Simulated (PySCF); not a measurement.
# Yb(NC)3: one run

Yb(NC)3 (singlet in the valence; each metal's 4f electrons, 13 of them, lie in its core potential, out of spins and levels). PySCF 2.14.0, RKS PBE, Yb lcecp-1-SVP with ECP59, N def2-SVP, C def2-SVP; non-relativistic Hamiltonian with scalar-relativistic core potentials where named; density fitting; no spin-orbit coupling. Purpose: all atoms moved at random, sigma 0.15 A.

```python
mol = gto.M(atom='''
Yb     0.13705     0.18047    -0.01044
N      2.15589     0.13584    -0.02562
C      3.40001    -0.30423    -0.13827
N     -1.04176     1.94263    -0.28475
C     -1.65142     2.83891     0.01741
N     -1.33522    -1.79085     0.12529
C     -1.66455    -3.00277     0.31637''',
    basis={'Yb': 'lcecp-1-SVP', 'N': 'def2-SVP', 'C': 'def2-SVP'},
    ecp={'Yb': 'lcecp-1-SVP'},
    charge=0, spin=0)
mf = dft.RKS(mol, xc='PBE')
mf.grids.atom_grid = (50, 194)  # f atoms: unpruned, at least (60, 302)
mf = mf.density_fit()  # fitting sets: Yb AutoAux, N def2-universal-JKFIT, C def2-universal-JKFIT
mf.conv_tol = 1e-08; mf.max_cycle = 55
mf.kernel(dm0)  # dm0: converged density of the relaxed state
mf.nuc_grad_method().kernel()
```

Run from Python with OMP_NUM_THREADS=2; the lines above give its settings. Where DIIS fails, smearing, a level shift and second-order steps follow.
It took 6.2 s on 2 threads of Arm Neoverse V2, with other jobs on the host, from an already converged density.

Where do the frontier levels lie, over both spins?

HOMO -6.69 eV, LUMO -4.45 eV. The 4f levels lie in the core potential and are missing.

What does the SCF print?


```
init E= -316.927823060125
cycle= 1 E= -317.25614279887  delta_E= -0.328  |g|= 0.725  |ddm|= 1.51
cycle= 2 E= -316.072708981351  delta_E= 1.18  |g|= 2.27  |ddm|= 2.11
cycle= 3 E= -317.318477559927  delta_E= -1.25  |g|= 0.456  |ddm|= 1.71
cycle= 4 E= -317.383616097936  delta_E= -0.0651  |g|= 0.126  |ddm|= 0.605
...
cycle= 11 E= -317.389207889714  delta_E= -3.68e-08  |g|= 4.31e-05  |ddm|= 0.000389
cycle= 12 E= -317.389207890238  delta_E= -5.24e-10  |g|= 1.61e-05  |ddm|= 7.27e-05
Extra cycle  E= -317.38920788997  delta_E= 2.68e-10  |g|= 3.47e-05  |ddm|= 5.33e-05
converged SCF energy = -317.38920788997
```

What are the Mulliken charges and spins?


| atom | charge (e) | spin (e) |
| --- | --- | --- |
| Yb1 | 1.130 | 0.000 |
| N2 | -0.321 | 0.000 |
| C3 | 0.036 | 0.000 |
| N4 | -0.203 | 0.000 |
| C5 | -0.172 | 0.000 |
| N6 | -0.351 | 0.000 |
| C7 | -0.118 | 0.000 |
The spin of the 4f electrons in the core isn't counted.

What forces act on the atoms (eV/Å)?


```
Yb  -3.89 -2.17  0.17
N    9.61 -2.66 -0.73
C   -7.31  2.66  0.68
N    5.15 -7.06 -2.42
C   -5.10  7.49  2.42
N    0.09 -3.71  0.76
C    1.44  5.46 -0.87
```
Forces carry noise of the integration grid, about 0.01 to 0.03 eV/Å.

How does its energy compare with the relaxed singlet of charge +0 in vacuum?

It lies 1.800 eV higher.

An lcecp potential fixes the number of 4f electrons, so in runs with it no electron can move into or out of that shell.
